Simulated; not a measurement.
Bk6+, 91 electrons, occupied as [Hg] 5f(5/2: 6, 7/2: 0) 6p(1/2: 1, 3/2: 4) (not the ground configuration). Calculated with a radial shooting solver on a logarithmic mesh with Libxc functionals: Dirac Kohn-Sham, BLYP, spin-unpolarised, spherical densities, finite nucleus; Fermi nuclear charge, rms radius 5.82 fm (estimated from 0.836 A^(1/3) + 0.57 fm). Some entries of the table are withheld. Estimate them.

| orbital | occ. | eigenvalue (eV) | <r> (bohr) |
|---|---|---|---|
| 1s1/2 | 2 | -131790.9 | 0.01260 |
| 2s1/2 | 2 | -25188.45 | (1) |
| 2p1/2 | 2 | (2) | 0.04176 |
| 2p3/2 | 4 | (3) | 0.05270 |
| 3s1/2 | 2 | -6525.842 | 0.1358 |
| 3p1/2 | 2 | (4) | 0.1271 |
| 3p3/2 | 4 | (5) | 0.1467 |
| 3d3/2 | 4 | -4372.190 | 0.1260 |
| 3d5/2 | 6 | -4142.803 | 0.1317 |
| 4s1/2 | 2 | -1772.701 | 0.2936 |
| 4p1/2 | 2 | -1596.588 | 0.2909 |
| 4p3/2 | 4 | -1284.078 | 0.3288 |
| 4d3/2 | 4 | (6) | 0.3233 |
| 4d5/2 | 6 | (7) | 0.3344 |
| 4f5/2 | 6 | -578.5458 | 0.3189 |
| 4f7/2 | 8 | -563.2022 | 0.3242 |
| 5s1/2 | 2 | -464.5514 | 0.6011 |
| 5p1/2 | 2 | -393.0249 | 0.6206 |
| 5p3/2 | 4 | -313.9080 | 0.6995 |
| 5d3/2 | 4 | -208.3837 | 0.7671 |
| 5d5/2 | 6 | -196.4421 | 0.7934 |
| 6s1/2 | 2 | -127.9656 | 1.268 |
| 6p1/2 | 1 | -105.0030 | 1.376 |
| 6p3/2 | 4 | -89.3452 | 1.558 |
| 5f5/2 | 6 | -80.7115 | 1.048 |
| 5f7/2 | 0 | -78.8656 | 1.068 |

Answer. 
(1) 2s1/2 <r> (bohr): 0.05203
(2) 2p1/2 eigenvalue (eV): -24369.78
(3) 2p3/2 eigenvalue (eV): -19372.64
(4) 3p1/2 eigenvalue (eV): -6144.675
(5) 3p3/2 eigenvalue (eV): -4977.386
(6) 4d3/2 eigenvalue (eV): -1003.908
(7) 4d5/2 eigenvalue (eV): -947.5340

Run time: the run behind this took 0.25 s on one thread (processor not recorded).
